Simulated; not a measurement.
Ag(CNMe)Cl (C₂H₃AgClN), relaxed as a singlet with RKS PBE0-D4/def2-SVP, starting from the GFN2-xTB geometry. Force threshold 0.02 eV/Å.

In the def2 sets Ag takes a core potential; there is no spin–orbit coupling.

Start:

```xyz
8

Ag    2.039   -1.041    1.560
C     0.582   -0.293    0.442
N    -0.278    0.139   -0.209
C    -1.297    0.661   -0.994
H    -1.590    1.638   -0.604
H    -2.155   -0.013   -0.970
H    -0.945    0.768   -2.021
Cl    3.645   -1.858    2.797
```

**Question.** Estimate the energy that the relaxation releases and the steps that it takes.

**Answer.** 0.09 eV, in 5 steps; 10 s on 4 threads of Arm Neoverse V2 on a shared host. No frequencies were taken in this run, so the end may be a saddle point.

**Question.** Does the start keep its bonding?

**Answer.** By distances, no bond broke or formed. The bond that changes most is Ag1–Cl8, from 2.19 to 2.28 Å (atoms count from 1).

**Question.** Predict the relaxed structure.

**Answer.** 
Cartesian coordinates in Å:
```
Ag 2.059 -1.048 1.576
C 0.575 -0.292 0.439
N -0.284 0.142 -0.214
C -1.317 0.671 -1.009
H -1.617 1.656 -0.622
H -2.184 -0.004 -0.989
H -0.969 0.782 -2.046
Cl 3.737 -1.906 2.866
```
Bond lengths: 2 × C–N 1.16 to 1.41 Å; 1 × Ag–C 2.02 Å; 1 × Ag–Cl 2.28 Å; 3 × C–H 1.10 Å.
